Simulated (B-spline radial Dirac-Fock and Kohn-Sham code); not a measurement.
Compton profile of Po³⁷⁺

System: polonium as Po³⁷⁺, configuration [Kr] 4d10 4f1.

Input of the calculation (task.json; shells as n, l, electrons):

```json
{"items": [{
  "Z": 84,
  "q": 37,
  "cfg": [[1, 0, 2], [2, 0, 2], [2, 1, 6], [3, 0, 2], [3, 1, 6], [3, 2, 10], [4, 0, 2], [4, 1, 6], [4, 2, 10], [4, 3, 1]],
  "A": 209,
  "rrms": 5.5628,
  "do": ["scatter"],
  "s": [0.0, 0.04, 0.05, 0.07, 0.08, 0.11, 0.13, 0.17, 0.22, 0.27, 0.35, 0.44, 0.56, 0.71, 0.9, 1.14, 1.45, 1.84, 2.34, 2.97, 3.76, 4.78, 6.06],
  "pz": [0, 0.1, 0.14, 0.21, 0.3, 0.43, 0.63, 0.9, 1.3, 1.9, 2.7, 3.9, 5.7, 8.2, 12.0, 17.0, 25.0, 35.0, 51.0, 74.0, 110.0],
  "hv_scatter": [2000, 5000, 8047.8, 17479.3, 20000, 100000, 200000, 500000]
}]}
```

Launch: `python xray_run.py task.json out`

The computed values come from a B-spline atomic structure program: the impulse approximation on Dirac-Fock densities. pz is in atomic units of momentum; subshell profiles are per electron, for a selection of subshells; open shells are spread over both j values by their weights.

| pz | J total | J 3p1/2 | J 3d3/2 | J 4p1/2 | J 4f7/2 |
| --- | --- | --- | --- | --- | --- |
| 0 | 2.205 | 0.0386 | 0.0271 | 0.0769 | 0.0462 |
| 0.63 | 2.195 | 0.0386 | 0.0271 | 0.0769 | 0.0462 |
| 0.9 | 2.186 | 0.0386 | 0.0271 | 0.0768 | 0.0462 |
| 1.3 | 2.165 | 0.0386 | 0.0271 | 0.0766 | 0.0462 |
| 1.9 | 2.119 | 0.0386 | 0.0271 | 0.0754 | 0.0462 |
| 2.7 | 2.029 | 0.0384 | 0.0271 | 0.0715 | 0.0462 |
| 3.9 | 1.834 | 0.0378 | 0.0271 | 0.0596 | 0.0459 |
| 5.7 | 1.455 | 0.0356 | 0.0269 | 0.0344 | 0.0433 |
| 8.2 | 0.9715 | 0.0294 | 0.0259 | 0.0110 | 0.0332 |
| 12 | 0.5816 | 0.0168 | 0.0217 | 0.00630 | 0.0148 |
| 17 | 0.3466 | 0.00548 | 0.0137 | 0.00372 | 0.00363 |
| 25 | 0.1606 | 0.00151 | 0.00463 | 0.000542 | 0.000362 |
| 35 | 0.07010 | 0.00136 | 0.00102 | 0.000369 | 2.79e-05 |
| 51 | 0.02493 | 0.000628 | 0.000109 | 0.000192 | < 1e-6 |
| 74 | 0.008609 | 0.000151 | 7.92e-06 | 4.66e-05 | < 1e-6 |
| 110 | 0.002555 | 2.33e-05 | < 1e-6 | 7.07e-06 | < 1e-6 |

J(0) = 2.205. The 4d5/2 subshell gives the largest part, 17 %.

Mean momentum ⟨p⟩ by subshell (a.u.): 1s1/2 94.3, 2s1/2 33.6, 2p1/2 44.0, 2p3/2 37.2, 3s1/2 17.0, 3p1/2 20.2, 3p3/2 18.2, 3d3/2 21.9, 3d5/2 21.2, 4s1/2 9.77, 4p1/2 11.0, 4p3/2 10.2, 4d3/2 11.5, 4d5/2 11.3, 4f5/2 12.5, 4f7/2 12.4.
